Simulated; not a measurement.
Born–Oppenheimer molecular dynamics of C2H4Al2 (8 atoms, charge 0, multiplicity 1). It starts from a relaxed structure.

Level of theory: RKS B3LYP/STO-3G.

```yaml
ensemble: NVT, Nosé–Hoover chain
time_step: 0.5 fs
steps_asked: 250
set_temperature: 400 K
thermostat: time constant 50 fs, chain length 5
temperature_schedule: 62 steps to 400 K, then 188 steps to 10 K
seed: 991724
```

First frame:

```xyz
8
Properties=species:S:1:pos:R:3
Al -0.944 1.482 -0.308
C 0.006 -0.116 0.017
C 1.335 -0.485 0.206
Al 0.261 -1.898 0.297
H -1.261 1.906 -1.716
H -1.509 2.275 0.839
H 2.227 0.169 0.203
H -0.115 -3.332 0.463
```

Problem. How far do the bonds stretch over the last three quarters of this one trajectory? (Pairs bonded in most of those frames.)

Solution. 
| bond | mean (Å) | spread (Å) | shortest | longest |
| --- | --- | --- | --- | --- |
| Al1–C2 | 1.894 | 0.037 | 1.83 | 1.97 |
| Al1–H5 | 1.509 | 0.044 | 1.44 | 1.57 |
| Al1–H6 | 1.506 | 0.014 | 1.48 | 1.53 |
| C2–C3 | 1.397 | 0.013 | 1.37 | 1.42 |
| C2–Al4 | 1.822 | 0.024 | 1.79 | 1.88 |
| C3–Al4 | 1.780 | 0.038 | 1.72 | 1.85 |
| C3–H7 | 1.111 | 0.015 | 1.08 | 1.14 |
| Al4–H8 | 1.493 | 0.003 | 1.49 | 1.50 |

Mean temperature of the second half: 275 K. The conserved energy stayed within 0.17 meV per atom of its start (net change 0.082 meV per atom), so the integration is sound. The schedule's set-point averaged 140 K over the second half and the system 275 K, so it lags behind the ramp. A run of 0.12 ps of so small a system gives no equilibrium averages. Limits of this set-up: minimal basis.

Time of the run: 4.4 min on 1 thread of Arm Neoverse V1 (shared host), peak memory 0.079 GiB.
